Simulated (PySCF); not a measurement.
## Finite-field polarisability of Rn⁺ (radon, charge +1)

[Xe] 4f14 5d10 6s2 6p5, 2P determinant. Computed with PySCF 2.14 in def2-TZVPPD with the def2 core potential (60 electrons), with scalar relativity through the core potential. Frozen: 5s2 5p6 5d10. Energy changes in a uniform field (μhartree):

| axis | F (au) | HF | MP2 | CCSD | CCSD(T) |
| --- | --- | --- | --- | --- | --- |
| x | 0.0031 | -97.034 | -97.305 | -97.202 | -97.194 |
| x | 0.0062 | -388.175 | -389.265 | -388.850 | -388.818 |
| y | 0.003 | -99.708 | -99.956 | -99.654 | -99.733 |
| y | 0.006 | -398.915 | -399.911 | -398.704 | -399.020 |

By symmetry the remaining axis equals y.

Derive α along x at CCSD(T) from the two fields.

With ΔE = −αF²/2 − γF⁴/24, α = −(16 ΔE(F) − ΔE(2F))/(6F²) = 20.23 bohr³.

And the mean polarisability at each level?

The components xx, yy, zz at CCSD(T) are 20.23, 22.16, 22.16, the third axis being equal by symmetry to one of the two computed. Means: HF 21.50, MP2 21.56, CCSD 21.51, CCSD(T) 21.52 bohr³.

Spin-orbit coupling, absent here, splits the open shell strongly.
